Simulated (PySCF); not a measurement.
## cis-[V(CN)2(H2O)4]+: multiplets, ligand field and magnetism

The complex cis-[V(CN)2(H2O)4]+ (charge +1) contains V(III), shell d2. The structure is a PBE0-D3(BJ)/def2-SVP geometry optimised for multiplicity 3; coordination octahedral, point group C1, metal–donor distances 2.04–2.11 Å.

```
17

V     0.0000    0.0000    0.0000
C     2.0257   -0.2406   -0.0046
N     3.1575   -0.5170   -0.0058
O    -2.1085   -0.0109   -0.0124
H    -2.5275    0.8639    0.0211
H    -2.7547   -0.6364   -0.3673
C    -0.2444    2.0257    0.0204
N    -0.5208    3.1567    0.0642
O    -0.0147   -2.1130    0.0233
H    -0.6312   -2.7382    0.4281
H     0.8607   -2.5310    0.0007
O     0.1450    0.1388    2.0296
H     1.0133   -0.0920    2.3996
H    -0.1033    0.9991    2.4074
O     0.1375    0.1407   -2.0273
H     0.9940   -0.1061   -2.4136
H    -0.1101    0.9992   -2.4081
```

Method (PySCF 2.14, density fitting): CASSCF(2,5) with orbitals averaged over all microstates of the shell, strongly contracted NEVPT2 on the averaged canonical orbitals; basis x2c-TZVPall on the metal, x2c-SVPall elsewhere; spin-free X2C; gas phase; spin-orbit coupling by state interaction with the mean-field operator over all roots.

## Spin-free states

```tsv
2S+1	deg.	cubic parent	free-ion term	CASSCF / cm⁻¹	NEVPT2 / cm⁻¹	f(ED)	occupations
3	1	3T1g 0.99	3F 0.96	0	0	–	1.0 1.0 0.0 0.0 0.0
3	1	3T1g 1.00	3F 0.93	1524	2242	3.0e-06	0.8 0.2 1.0 0.0 0.0
3	1	3T1g 1.00	3F 0.91	2569	2992	8.9e-07	0.2 0.7 1.0 0.1 0.0
1	1	1T2g 0.98	1D 0.63	13639	11506	–	1.2 0.8 0.0 0.0 0.0
1	1	1T2g 0.52	1D 0.62	13820	11762	–	1.0 0.9 0.1 0.0 0.0
1	1	1Eg 0.86	1D 0.52	15219	13802	–	0.9 0.0 1.0 0.0 0.0
1	1	1T2g 0.85	1D 0.57	15658	14155	–	0.1 0.9 1.0 0.0 0.0
1	1	1T2g 0.50	1D 0.53	15934	14491	–	0.2 0.6 1.1 0.0 0.0
3	1	3T2g 1.00	3F 1.00	16079	18732	4.3e-07	0.3 0.7 0.0 1.0 0.0
3	1	3T2g 0.99	3F 1.00	17848	20868	7.6e-05	0.5 0.2 0.3 0.3 0.7
3	1	3T2g 0.98	3F 0.98	18292	21469	3.6e-05	0.2 0.1 0.7 0.3 0.7
1	1	1A1g 0.84	1G 0.69	29573	26973	–	0.6 0.6 0.5 0.2 0.1
3	1	3T1g 0.98	3P 0.89	29070	29377	1.4e-04	0.4 0.0 0.7 0.6 0.3
3	1	3T1g 0.98	3P 0.94	29678	29632	1.4e-04	0.5 0.2 0.3 0.6 0.3
3	1	3T1g 0.89	3P 0.83	30193	30344	2.6e-04	0.2 0.8 0.1 0.1 0.9
1	1	1T2g 0.82	1G 0.68	31244	31350	–	0.4 0.6 0.2 0.9 0.0
1	1	1T2g 0.96	1G 0.57	32298	33181	–	0.4 0.2 0.5 0.4 0.6
1	1	1T2g 0.77	1G 0.75	32694	33375	–	0.5 0.3 0.2 0.7 0.2
1	1	1T1g 0.95	1G 0.99	35617	36377	–	0.4 0.0 0.6 0.5 0.5
1	1	1T1g 0.97	1G 0.99	36238	36407	–	0.1 0.8 0.0 0.0 1.0
1	1	1T1g 0.77	1G 0.88	35490	36420	–	0.2 0.1 0.7 0.3 0.7
3	1	3A2g 0.88	3F 0.89	35717	40490	7.0e-06	0.0 0.0 0.0 0.9 1.0
1	1	1Eg 0.98	1G 0.52	49706	52611	–	0.0 0.0 0.0 1.1 0.8
1	1	1Eg 0.98	1G 0.53	50206	53106	–	0.0 0.0 0.0 1.0 1.0
1	1	1A1g 0.99	1S 0.74	69195	66779	–	0.1 0.1 0.1 0.7 1.1
```

Energies are counted from the ground state at NEVPT2 level. Weights follow the labels. f(ED) is the electric-dipole oscillator strength from the ground state at the fixed geometry, without vibronic coupling; occupations, where given, run over the ligand-field orbitals from the lowest.

## Ligand-field fit

| cm⁻¹ | CASSCF |
| --- | --- |
| 10Dq | 17629 |
| B | 931 |
| B, free ion | 1086 |
| C | 3533 |
| C, free ion | 4071 |
| rms of the fit | 164 |

10Dq is the difference of the means of two sets of orbitals cut by energy, which in a strongly distorted field needn't be the cubic ones.

| orbital | CASSCF / cm⁻¹ | metal share | main function |
| --- | --- | --- | --- |
| 1 | 0 | 0.97 | yz 0.38 |
| 2 | 470 | 0.96 | xy 0.74 |
| 3 | 1396 | 0.97 | xz 0.51 |
| 4 | 17161 | 0.88 | z2 0.99 |
| 5 | 19340 | 0.84 | x2-y2 1.00 |

ζ = 187 cm⁻¹, against 209 for the free ion.

## Spin-orbit levels

| E / cm⁻¹ | deg. | make-up |
| --- | --- | --- |
| 0.0 | 1 | 0.99 3T1g |
| 4.2 | 1 | 1.00 3T1g |
| 6.4 | 1 | 1.00 3T1g |
| 2237.2 | 1 | 0.98 3T1g |
| 2241.4 | 1 | 0.97 3T1g |
| 2263.1 | 1 | 1.00 3T1g |
| 3007.2 | 1 | 1.00 3T1g |
| 3020.2 | 1 | 0.98 3T1g |
| 3025.2 | 1 | 0.97 3T1g |
| 11515.6 | 1 | 1.00 1T2g |

Only the lowest levels are listed: 10 of 45 states.

## Magnetism

The ground multiplet follows a spin Hamiltonian with S = 1, g = 1.829, 1.881, 1.962, D = 5.31 cm⁻¹, E/|D| = 0.21 (spin-orbit part alone); the lowest levels hold 100 % of the spin-free ground state. μeff is 2.80 μB at 300 K and 2.61 μB at 10 K; the spin-only value is 2.83 μB.

```tsv
T / K	χT / cm³ K mol⁻¹	μeff / μB
2	0.451	1.90
5	0.757	2.46
10	0.855	2.61
20	0.887	2.66
30	0.896	2.68
50	0.905	2.69
75	0.914	2.70
100	0.921	2.71
150	0.936	2.73
200	0.950	2.76
250	0.964	2.78
300	0.978	2.80
```

Powder magnetisation at 2 K: 0.20 μB at 0.5 T, 0.39 μB at 1 T, 0.73 μB at 2 T, 1.00 μB at 3 T, 1.39 μB at 5 T, 1.61 μB at 7 T.

NEVPT2 lifts 3T2g-like from 16079 to 18732 cm⁻¹; on the d shell alone it tends to overshoot states that fill the eg-type orbitals. NEVPT2 on the d shell alone tends to put d–d bands too high for such charged or covalently bound ions.

The job took 37 s on one thread of Arm Neoverse N1 (shared host), with 200 basis functions and a peak of 0.6 GiB, launched as `OMP_NUM_THREADS=1 python lf_run.py task.json out`.
